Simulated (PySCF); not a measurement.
Maleic Anhydride, C₄H₂O₃, SMILES O=C1C=CC(=O)O1, point group C2v.

Level: B3LYP/pcSseg-1 in PySCF (density fitting, grid level 2); geometry and Hessian at that level, cubic constants and property derivatives from steps of ±0.6 along each species' dimensionless normal coordinates, second-order vibrational perturbation theory. The parent has the commonest isotopes.

Equilibrium geometry (Å):

```csv
atom,x,y,z
O1,-2.2072,-1.0374,0.4442
C2,-1.1119,-0.6108,0.2495
C3,-0.6632,0.7883,-0.0064
C4,0.6586,0.7796,-0.1659
C5,1.1372,-0.6257,-0.0219
O6,2.2417,-1.0668,-0.0928
O7,0.0211,-1.4214,0.2282
H8,-1.3592,1.6179,-0.0412
H9,1.3372,1.6002,-0.3665
```

**Question.** Give the equilibrium and ground-state rotational constants (MHz) of parent; ²H at 8.

**Answer.** 
| species | Ae | Be | Ce | A0 | B0 | C0 | Δ0 (u Å²) | harmonic ZPE (cm⁻¹) |
| --- | --- | --- | --- | --- | --- | --- | --- | --- |
| parent | 6859.6 | 2456.2 | 1808.6 | 6811.8 | 2442.2 | 1797.7 | 0.008 | 12180 |
| ²H at 8 | 6467.7 | 2433.7 | 1768.3 | 6424.1 | 2419.9 | 1757.7 | 0.007 | 11479 |

Δ0 = Ic − Ia − Ib from the ground-state constants.

**Question.** How is the parent's vibrational correction B0 − Be made up?

**Answer.** 
```tsv
axis	harmonic	Coriolis	cubic	total (MHz)
a	8.04	-6.3	-49.6	-47.9
b	1.61	-1.34	-14.2	-13.9
c	0.436	-0.217	-11.2	-10.9
```

**Question.** And its quartic centrifugal distortion constants from the harmonic force field?

**Answer.** Asymmetric top, A reduction, Ir representation: ΔJ = 0.113 kHz, ΔJK = 0.235 kHz, ΔK = 2.45 kHz, δJ = 0.0318 kHz, δK = 0.369 kHz.

A mode lies under 250 cm⁻¹, where this perturbation treatment is rough.

The PySCF run behind this (9 atoms in its input) needed 26 min of wall time on one thread of Arm Neoverse V1, with a peak memory of 0.66 GiB. The host was shared with other jobs, which can slow a run.
